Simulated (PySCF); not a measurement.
Point-charge models of `Cc1ccc(C)nn1` against its computed dipole.

Coordinates (GFN2-xTB, Å) and charges (e) from the PBE0/pcSseg-1 density (PySCF):

```json
{"atom": "C1", "x": "2.828", "y": "-0.274", "z": "0.109", "Mulliken": "-0.1605", "IAO": "-0.4364", "Hirshfeld": "-0.1196", "ESP-fitted": "-0.5470"}
{"atom": "C2", "x": "1.338", "y": "-0.179", "z": "0.095", "Mulliken": "-0.0239", "IAO": "+0.1239", "Hirshfeld": "+0.0631", "ESP-fitted": "+0.6690"}
{"atom": "C3", "x": "0.668", "y": "0.756", "z": "-0.708", "Mulliken": "-0.0631", "IAO": "-0.1569", "Hirshfeld": "-0.0399", "ESP-fitted": "-0.3190"}
{"atom": "C4", "x": "-0.706", "y": "0.770", "z": "-0.655", "Mulliken": "-0.0629", "IAO": "-0.1568", "Hirshfeld": "-0.0399", "ESP-fitted": "-0.3473"}
{"atom": "C5", "x": "-1.331", "y": "-0.151", "z": "0.199", "Mulliken": "-0.0243", "IAO": "+0.1239", "Hirshfeld": "+0.0630", "ESP-fitted": "+0.7034"}
{"atom": "C6", "x": "-2.817", "y": "-0.216", "z": "0.329", "Mulliken": "-0.1605", "IAO": "-0.4365", "Hirshfeld": "-0.1197", "ESP-fitted": "-0.5831"}
{"atom": "N7", "x": "-0.625", "y": "-1.000", "z": "0.924", "Mulliken": "-0.2386", "IAO": "-0.1687", "Hirshfeld": "-0.1107", "ESP-fitted": "-0.3970"}
{"atom": "N8", "x": "0.674", "y": "-1.014", "z": "0.874", "Mulliken": "-0.2386", "IAO": "-0.1686", "Hirshfeld": "-0.1107", "ESP-fitted": "-0.3838"}
{"atom": "H9", "x": "3.200", "y": "-0.501", "z": "-0.890", "Mulliken": "+0.1324", "IAO": "+0.1545", "Hirshfeld": "+0.0492", "ESP-fitted": "+0.1359"}
{"atom": "H10", "x": "3.263", "y": "0.673", "z": "0.425", "Mulliken": "+0.1324", "IAO": "+0.1545", "Hirshfeld": "+0.0491", "ESP-fitted": "+0.1363"}
{"atom": "H11", "x": "3.134", "y": "-1.059", "z": "0.795", "Mulliken": "+0.1359", "IAO": "+0.1703", "Hirshfeld": "+0.0500", "ESP-fitted": "+0.1398"}
{"atom": "H12", "x": "1.222", "y": "1.433", "z": "-1.342", "Mulliken": "+0.0857", "IAO": "+0.1587", "Hirshfeld": "+0.0589", "ESP-fitted": "+0.1752"}
{"atom": "H13", "x": "-1.294", "y": "1.459", "z": "-1.244", "Mulliken": "+0.0856", "IAO": "+0.1587", "Hirshfeld": "+0.0589", "ESP-fitted": "+0.1814"}
{"atom": "H14", "x": "-3.084", "y": "-0.993", "z": "1.039", "Mulliken": "+0.1358", "IAO": "+0.1704", "Hirshfeld": "+0.0500", "ESP-fitted": "+0.1483"}
{"atom": "H15", "x": "-3.207", "y": "0.740", "z": "0.676", "Mulliken": "+0.1324", "IAO": "+0.1545", "Hirshfeld": "+0.0492", "ESP-fitted": "+0.1438"}
{"atom": "H16", "x": "-3.271", "y": "-0.435", "z": "-0.636", "Mulliken": "+0.1323", "IAO": "+0.1545", "Hirshfeld": "+0.0491", "ESP-fitted": "+0.1442"}
```

Q: Form Σ q r in debye for every column and set it beside the full dipole.

A: The full density gives (-0.07, 2.97, -2.66) D, 3.99 D in size; dipole vectors point from the negative to the positive end.

```json
{"scheme": "Mulliken", "μx": "-0.05", "μy": "2.42", "μz": "-2.16", "size (D)": "3.24", "share of the full size (%)": "81", "angle to the full dipole (°)": "0"}
{"scheme": "IAO", "μx": "-0.05", "μy": "2.19", "μz": "-1.96", "size (D)": "2.94", "share of the full size (%)": "74", "angle to the full dipole (°)": "0"}
{"scheme": "Hirshfeld", "μx": "-0.03", "μy": "1.40", "μz": "-1.25", "size (D)": "1.88", "share of the full size (%)": "47", "angle to the full dipole (°)": "0"}
{"scheme": "ESP-fitted", "μx": "-0.08", "μy": "2.96", "μz": "-2.64", "size (D)": "3.96", "share of the full size (%)": "99", "angle to the full dipole (°)": "0"}
```

Q: Which set comes closest?

A: Length of the difference vector: ESP-fitted 0.02 D, Mulliken 0.75 D, IAO 1.05 D, Hirshfeld 2.11 D. Closest: ESP-fitted. ESP charges are fitted to the potential around the molecule, whose slowest-falling term is the dipole's. 

Q: What is left for the Hirshfeld atoms' own dipoles?

A: The Hirshfeld atoms' densities add up to the full density, so μ = Σ q r + Σ (atomic dipoles). The atomic dipoles sum to (-0.07, 2.97, -2.66) − (-0.03, 1.40, -1.25) = (-0.04, 1.57, -1.41) D, 2.11 D in size.

Q: With the origin at the mean of the coordinates, (0.000, 0.001, -0.001) Å, which are the largest single terms, by size, of the Mulliken dipole along the direction of the full one?

A: N8 +1.55, N7 +1.55, H14 -0.90, H11 -0.90, H12 +0.80 D; all 16 atoms together +3.24 D. The single terms depend on the origin, their sum doesn't.

Q: Give the size of the full dipole in other units.

A: 3.99 D = 1.568 au = 0.830 e·Å = 13.30 × 10⁻³⁰ C·m.

Geometry: GFN2-xTB; no solvent, vibrations or thermal averaging.

The PBE0/pcSseg-1 NMR shielding run behind this (16 atoms in its input) took 25 s of wall time on one thread (processor not recorded).
